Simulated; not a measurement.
Reaction (ligand exchange at the Si–O bond): `FCB(Cl)O[SiH3]` + `[CH3][AlH][OH]` → `[CH3][AlH][O][SiH3]` + `OB(Cl)CF`

Isolated molecules relaxed with PBE0-D4/def2-TZVP; ΔE leaves out vibrations. CBS: MP2 limit from def2 TZ/QZ plus the TZ coupled-cluster correction, frozen cores. Each species was taken in one conformer, which may not be the lowest.

```csv
species,CCSD(T)/CBS(def2) energy (Eh)
`FCB(Cl)O[SiH3]`,-989.80274
`[CH3][AlH][OH]`,-358.31021
`[CH3][AlH][O][SiH3]`,-648.63113
`OB(Cl)CF`,-699.48474
```

Q: Work out ΔE.

A: ΔE = (-648.63113) + (-699.48474) − (-989.80274) − (-358.31021) = -0.00292 Eh = -7.7 kJ/mol.

Largest T1 diagnostic among the species: 0.012.

In def2-TZVPP, CCSD(T) changes the Hartree–Fock value by +5.3 kJ/mol (the triples alone add +1.2 kJ/mol) and MP2 changes it by +6.4 kJ/mol.

Wall-clock times of runs on species here: PBE0-D4/def2-TZVP vibrational analysis (3 runs), 98 s to 3.6 min each. They ran on 2 threads of Arm Neoverse V2 (where recorded). Some shared hosts; development build.
